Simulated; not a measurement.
C3H7BN2, SMILES NB1C=CCN1.

Geometry: ωB97X-D3(BJ)/def2-SVP. This is a generated structure with no PubChem entry under its InChIKey; it may be hypothetical. One conformer was computed; it need not be the lowest.

Two levels are set side by side: PBE/def2-SVPD and ωB97X-V/def2-SVPD. Energy differences of separate SCF runs at the same geometry; the states with an electron removed or added have multiplicity 2 and 2. Differences are taken from unrounded values.

```tsv
quantity	ωB97X-V
vertical ionisation energy (eV)	8.77
vertical singlet–triplet gap (eV)	4.30
```

Q: What does PBE give, and how far is it from ωB97X-V? (An estimate is asked for; the answer gives what the named calculation found.)

A: 
```json
[
 {"quantity": "vertical ionisation energy (eV)", "PBE": "8.29", "PBE minus ωB97X-V": "-0.48"},
 {"quantity": "vertical singlet–triplet gap (eV)", "PBE": "4.20", "PBE minus ωB97X-V": "-0.10"}
]
```
